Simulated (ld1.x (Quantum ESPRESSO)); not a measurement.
germanium: PAW pseudisation with PBEsol, scalar-relativistic reference atom.

| Quantity | Value |
| --- | --- |
| Element | germanium (Ge) |
| Generator | ld1.x (Quantum ESPRESSO) 7.5 |
| Type | PAW |
| Functional | PBEsol |
| Relativity | scalar-relativistic |
| Frozen core | [Ne] |
| Valence charge | 22 |
| Reference configuration | 3s2 3p6 3d10 4s1.75 4p2.25 |
| Partial waves | 3s (bound): rcut 0.95, rcutus 1.05 bohr; 4s (bound): rcut 0.95, rcutus 1.05 bohr; 3p (bound): rcut 1.05, rcutus 1.40 bohr; 4p (bound): rcut 1.05, rcutus 1.40 bohr; 3d (bound): rcut 0.80, rcutus 1.10 bohr; 3d channel at -1.75 Ry: rcut 0.80, rcutus 1.10 bohr |
| Local potential | all-electron potential smoothed inside 1.10 bohr (lloc = -1) |
| Core correction | Bessel-smoothed model core inside 1.05 bohr |
| Augmentation charge | PSQ, radius 0.65 bohr |

All-electron outer shells of the reference configuration (PBEsol, scalar-relativistic, ld1.x):

| shell | level (eV) | outermost node (bohr) | outermost maximum (bohr) |
| --- | --- | --- | --- |
| 2s | -1371.09 | 0.06 | 0.18 |
| 2p | -1198.53 | – | 0.14 |
| 3s | -168.58 | 0.26 | 0.54 |
| 3p | -115.89 | 0.23 | 0.54 |
| 3d | -29.76 | – | 0.50 |
| 4s | -11.99 | 0.77 | 1.73 |
| 4p | -4.08 | 0.82 | 2.19 |

Problem. Does the generator finish with these settings?

Solution. No. ld1.x (Quantum ESPRESSO) 7.5 stopped with "new_paw_hamiltonian: negative rho": the spherical valence density built from the smooth waves and the augmentation charge turned negative at some radius.

Run time: the calculation behind this lasted 0.16 s of wall time on one thread (processor not recorded).
